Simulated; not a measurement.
Coupled-cluster run, C3H7NSi (`C=C[SiH]1CN1`).

```yaml
crystal:
  periodic: [false, false, false]
  atoms:
    - {symbol: C, position_ang: [-1.584718, -0.768408, 1.007716]}
    - {symbol: C, position_ang: [-0.284604, -0.675871, 1.276162]}
    - {symbol: Si, position_ang: [0.873902, 0.424137, 0.343785]}
    - {symbol: C, position_ang: [1.099221, 0.183202, -1.458853]}
    - {symbol: N, position_ang: [0.326897, 1.371283, -0.978864]}
    - {symbol: H, position_ang: [-2.049085, -0.183454, 0.218554]}
    - {symbol: H, position_ang: [-2.244562, -1.429922, 1.561648]}
    - {symbol: H, position_ang: [0.116391, -1.277647, 2.090947]}
    - {symbol: H, position_ang: [1.908950, 1.028874, 1.210973]}
    - {symbol: H, position_ang: [2.005691, 0.431472, -2.005938]}
    - {symbol: H, position_ang: [0.529145, -0.623759, -1.919154]}
    - {symbol: H, position_ang: [-0.620127, 1.464892, -1.313079]}
basis:
  gaussian: {orbitals: def2-TZVPP}
correlation: {method: ccsd_t}
```

```sh
$ dft run in.yaml --threads 4 --pin off --events-out ev --progress --plain --max-ram 10444MiB
```

Log, shortened:

```
Functional definition: HF
1545 factors; integrals over basis functions are off by at most 8.2e-4 eV
mean field evaluation 1: about -12541.8654 eV, gradient 4.2e1 eV
mean field evaluation 2: about -12542.1806 eV, gradient 4.2e1 eV
mean field evaluation 4: about -12546.5627 eV, gradient 4.8e0 eV
mean field evaluation 8: about -12546.6398 eV, gradient 2.5e-1 eV
mean field -12546.64019469 eV, -461.0805227368 hartree, gradient 5.4e-6 eV, S^2 0.000000; 0 other end points of the search recorded, 0 dependent functions left out
9 core orbitals not correlated: weight in the atoms' cores, before any rotation towards them, 1.000 or more for the frozen orbitals, at most 0.000 for the correlated occupied ones
reference -12546.64019469 eV, -461.0805227368 hartree; 14, 14 occupied and 241, 241 virtual orbitals, 1545 factors
second order -22.28666402 eV of doubles, -0.00000000 eV of singles
cycle   1  -22.74435887 eV  change   -4.6e-1 eV  update   1.0e-1
cycle   2  -23.33290863 eV  change   -5.9e-1 eV  update   3.2e-2
cycle   3  -23.45332353 eV  change   -1.2e-1 eV  update   1.6e-2
cycle   4  -23.44545251 eV  change    7.9e-3 eV  update   4.7e-3
cycle   5  -23.44536915 eV  change    8.3e-5 eV  update   2.7e-3
cycle   6  -23.44637298 eV  change   -1.0e-3 eV  update   9.2e-4
cycle   7  -23.44605940 eV  change    3.1e-4 eV  update   4.9e-4
cycle   8  -23.44597467 eV  change    8.5e-5 eV  update   1.8e-4
cycle   9  -23.44601706 eV  change   -4.2e-5 eV  update   7.0e-5
cycle  10  -23.44600142 eV  change    1.6e-5 eV  update   2.5e-5
perturbative correction -1.06436070 eV, -0.0391145342 hartree
Total energy: -12571.15055681 eV, -461.9812619310 hartree
```

Hardware: 4 threads of an Intel Xeon Platinum 8488C on a shared host. Wall time 87 s, peak host memory 6.5 GiB.

The correlation energy is -24.510 eV, 4.3 % of it from (T); the T1 diagnostic reads 0.0124.
